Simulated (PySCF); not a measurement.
A computed series [MCl3(H2O)]−

Computed with PySCF 2.14.0, PBE0, def2-SVP on the ligands, density fitting, scalar-relativistic core potentials, no spin-orbit coupling, vacuum. Each member is relaxed from one template within its symmetry. Distances are means of the shortest metal–ligand contacts, charges and spins Mulliken's; removal energies are rigid, with the ligand's formal charge and no counterpoise, so too large; for an anion taken off a cation in vacuum most of it is the attraction of opposite charges, and multiply charged cations can part far more cheaply with an electron moved from ligand to metal. lcecp potentials hold a fixed number of 4f electrons in the core, out of states, spins and gaps.

```tsv
metal	basis on the metal	point group	M–Cl (Å)	M–H2O (Å)	charge on M (e)	removal of one Cl (eV)	strongest infrared band, degenerate modes summed (cm⁻¹)	unstable modes (below −25 cm⁻¹)
Ce	lcecp-0-SVP with ECP48	Cs	2.826	2.706	0.56	3.93	727	0
Sm	lcecp-0-SVP with ECP52	Cs	2.763	2.638	0.50	4.03	734	0
Tm	lcecp-0-SVP with ECP59	Cs	2.686	2.547	0.44	4.36	747	0
Hg	def2-SVP with ECP60	Cs	2.462	2.780	0.44	3.99	668	0
Ra	CRENBL with ECP78	Cs	2.955	2.952	0.75	3.73	–	1
```

Q: A further member has point group Cs, M–Cl (Å) 2.736, M–H2O (Å) 2.605, charge on M (e) 0.49, removal of one Cl (eV) 4.08. Which metal is it?

A: Gd, lcecp-0-SVP with ECP54. This is one of several that fit.

From Ce to Tm the M–Cl distance shrinks by 0.14 Å, the lanthanide contraction, and the energy to remove one Cl rises by 0.44 eV.

Members with unstable modes aren't minima as they stand: saddle points kept by symmetry or, where the modes are soft, flat surfaces and noise. Moved off a saddle point of the template and relaxed again: Ce, Sm, Gd, Tm. One start shape was tried for each, so a minimum needn't be the lowest isomer. Oxidation states forced by the potential, rare, strongly oxidising or of another configuration in reality: [CeCl3(H2O)]−, [GdCl3(H2O)]−.

Cost: 24 timed runs behind this (inputs of 7 atoms) took 1.3 s to 4.7 min of wall time each (median 67 s), on 2 threads of AMD EPYC 7R43 (Zen 3) or Arm Neoverse V1. The hosts were shared with other jobs.
